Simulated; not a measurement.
Consider the ligand exchange at the Si–Br bond: `CN[SiH](O)Br` + NH₃ → `CN[SiH](N)O` + HBr.

Calculated with an electronic-structure code (gas phase, PBE0-D4/def2-TZVP geometries, no zero-point term in ΔE). CBS: MP2 limit from def2 TZ/QZ plus the TZ coupled-cluster correction, frozen cores. This one scheme is used for every species. DFT in def2-TZVPP. B3LYP here is the variant with VWN-RPA as its local correlation; programs differ in this. For Br outer-core shells are correlated without core-valence functions, which leaves a few kJ/mol of doubt a bond. Scalar relativity is left out up to krypton. Each species was taken in one conformer, which may not be the lowest.

`CN[SiH](O)Br`:

Cartesian coordinates in Å:
```
C -1.167 0.805 0.592
N 0.261 0.559 0.506
Si 0.984 -0.494 -0.610
O 0.406 -2.017 -0.448
Br 0.528 -0.023 -2.737
H -1.494 1.633 -0.046
H -1.710 -0.087 0.276
H -1.463 1.023 1.622
H 0.825 1.333 0.823
H 2.446 -0.376 -0.427
H 0.384 -2.356 0.450
```

NH₃:

Z-matrix (Å, degrees):
```
N
H 1 1.013
H 1 1.013 2 107.1
H 1 1.013 2 107.1 3 -114.5
```

`CN[SiH](N)O`:

Z-matrix (Å, degrees):
```
C
N 1 1.443
H 1 1.095 2 111.6
H 1 1.097 2 113.0 3 -121.7
H 1 1.092 2 109.3 3 118.5
Si 2 1.698 1 126.7 3 -135.9
H 2 1.007 1 114.7 3 58.4
O 6 1.651 2 101.7 1 170.0
N 6 1.704 2 108.3 1 44.1
H 6 1.493 2 118.3 1 -72.7
H 8 0.957 6 116.0 2 157.1
H 9 1.007 6 122.5 2 54.3
H 9 1.006 6 121.3 2 -149.3
```

HBr:

Z-matrix (Å, degrees):
```
Br
H 1 1.420
```

```csv
level,ΔE (kcal/mol)
PBE-D4,10.1
ωB97X-V,8.9
B2PLYP,8.6
PBE0,9.6
B3LYP,8.2
HF/CBS(def2),8.2
MP2/CBS(def2),10.8
CCSD/CBS(def2),9.3
```

(1) What does CCSD(T)/CBS give? (Estimate.)

Largest T1 diagnostic among the species: 0.010.

Answers

(1) The calculation gave: +9.6 kcal/mol. The listed levels differ from it by 0.5, -0.7, -1.0, 0.0, -1.4, -1.4, 1.2, -0.3 kcal/mol.

CCSD(T)/CBS has its own doubt, a few kJ/mol and more with outer-core shells, so smaller differences from it don't rank the levels.

Wall times of runs on species here (2 to 13 atoms): PBE0-D4/def2-TZVPP single point (4 runs), 0.46 to 6.5 s each on 2 to 4 threads; CCSD(T)/def2-TZVPP single point (4 runs), 0.89 s to 4.5 min each on 2 to 4 threads, plus one NVIDIA H100 GPU for one of the runs; wB97X-V/def2-TZVPP single point (4 runs), 1.1 to 14 s each on 2 to 4 threads; PBE0-D4/def2-TZVP relaxation (4 runs), 2.4 to 45 s each on 2 to 4 threads, plus one NVIDIA H100 GPU for one of the runs. They ran on AMD EPYC 7R13 or Arm Neoverse V1. The hosts and some GPUs were shared, and the program was a development build.
